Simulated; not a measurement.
Results of a calculation; reference values are marked as such.
Db2+, configuration [Rn] 5f14 6d2 7s1. Level of theory: scalar-relativistic Kohn-Sham, r2SCAN, spin-polarised, spherical densities, finite nucleus; open shells are filled with parallel spins first (spin-orbit coupling, left out, can overturn this in heavy ions); meta-GGA in the generalised Kohn-Sham scheme; Fermi nuclear charge, rms radius 5.96 fm (estimated from 0.836 A^(1/3) + 0.57 fm) (a radial shooting solver on a logarithmic mesh with Libxc functionals).

Radial electron density D(r) = 4 pi r^2 rho(r):

```
   r/bohr * D(r) (the largest magnitude, 214, reaches the edge; | marks zero)
  0.00143 |                *
 0.001954 |                      *
  0.00267 |                            *
 0.003647 |                                   *
 0.004983 |                                       *
 0.006807 |                                        *
   0.0093 |                                     *
   0.0127 |                                  *
  0.01736 |                                    *
  0.02371 |                                              *
  0.03239 |                                                      *
  0.04426 |                                                  *
  0.06046 |                                           *
   0.0826 |                                                  *
   0.1128 |                                                   *
   0.1542 |                                    *
   0.2106 |                                       *
   0.2877 |                                   *
   0.3931 |                 *
    0.537 |               *
   0.7336 |           *
    1.002 |      *
    1.369 |  *
    1.871 |*
    2.555 *
    3.491 *
    4.769 *
    6.516 *
```

D(r) has 5 maxima, at r = 0.00633, 0.0345, 0.0993, 0.236, 0.546 bohr, and minima at 0.0138, 0.0614, 0.171, 0.465 bohr, inside which lie 1.79, 10.66, 30.32, 63.02 electrons.

Run time: the run behind this took 0.31 s of wall time on one thread (processor not recorded).
